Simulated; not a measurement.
Ga(Cl)3(OH2) (Cl3GaH2O), SMILES O.[Cl][Ga]([Cl])[Cl] (of its parts, which are bonded in the computed structure), neutral, multiplicity 1.

The structure is a stationary point at B3LYP-D3(BJ)/def2-SVP. The structure was generated by enumeration; whether it is a known compound was not checked.

Two levels are set side by side: PBE/def2-SVPD and PBE0/def2-SVPD. Energy differences of separate SCF runs at the same geometry; the states with an electron removed or added have multiplicity 2 and 2. Differences are taken from unrounded values.

| quantity | PBE |
|---|---|
| vertical ionisation energy (eV) | 10.39 |
| vertical singlet–triplet gap (eV) | 5.26 |

Q: These are the PBE values. What does PBE0 give? (Estimate from the structure and the level; the computed values follow.)

A: 
| quantity | PBE0 | PBE minus PBE0 |
|---|---|---|
| vertical ionisation energy (eV) | 10.99 | -0.60 |
| vertical singlet–triplet gap (eV) | 6.03 | -0.77 |
